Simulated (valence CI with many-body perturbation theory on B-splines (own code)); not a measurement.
Values are calculated unless marked as measured or tabulated.
Sensitivity of CI+MBPT for Cm XXXII

Method: configuration interaction combined with many-body perturbation theory (CI+MBPT): five valence electrons over a frozen Dirac-Fock core [Kr] 4d10 4f14, a basis of 6 s, 6 p, 5 d, 3 f, 1 g functions for each j, with the one-electron correlation potential Σ1, the two-electron term Σ2, the three-electron term Σ3, Breit, model QED; selected CI, second order for the rest, scaled by the run's own slope (own B-spline code, finite nucleus).

The last digits are not significant, and no measured levels were compared; by estimate large intervals hold to a few tenths of a per cent, small ones and those within an open d or f shell to about a per cent. The list stops below the first excitations out of the core.

The reference run has the lowest level (5s^2 5p1/2^2 5p3/2) J=3/2 and an ionisation energy of 1011.11 eV. Its largest variational space holds 10000 state functions.

Levels are named by their leading jj configuration (3d3/2^4 stands for four electrons in 3d with j = 3/2), which in mixed levels can hold well under half, so a name can repeat and another be missing.

Changed runs:
A. box radius (bohr) 4.6665 → 6.25
B. highest l in the core sums 6 → 4
C. Breit term on → off; QED terms on → off; highest l in the core sums 6 → 7
D. box radius (bohr) 4.6665 → 0.94 (bad on purpose)

Excitation energies of the reference run in cm⁻¹, and shifts in cm⁻¹:

```tsv
Level	Reference	A	B	C
(5s^2 5p1/2 5p3/2^2) J=3/2	709917	0	+1818	+7588
(5s^2 5p1/2 5p3/2^2) J=5/2	738604	0	+2183	+7677
(5s^2 5p1/2 5p3/2^2) J=1/2	775555	+0.2	+2606	+7541
(5s^2 5p1/2^2 5d3/2) J=3/2	941353	-1.3	+1978	+3282
(5s^2 5p1/2^2 5d5/2) J=5/2	1106690	-1.5	+2467	+5172
(5s 5p1/2^2 5p3/2^2) J=5/2	1320680	-0.3	+1735	+9550
(5s 5p1/2^2 5p3/2^2) J=1/2	1397470	-0.2	+2295	+9574
(5s 5p1/2^2 5p3/2^2) J=3/2	1405200	-0.4	+1820	+9629
(5s^2 5p3/2^3) J=3/2	1491190	+0.2	+4493	+15137
Ionisation energy (eV)	1011.11	-0.00061	+1.26	+0.89
```

Run D: It gave no result. The program said: "need at least one array to concatenate".

Cost: 5 timed runs behind this (1 unconverged or failed) lasted 41 to 91 s of wall time each (median 86 s), on one thread of Arm Neoverse V1. The hosts were shared with other jobs.
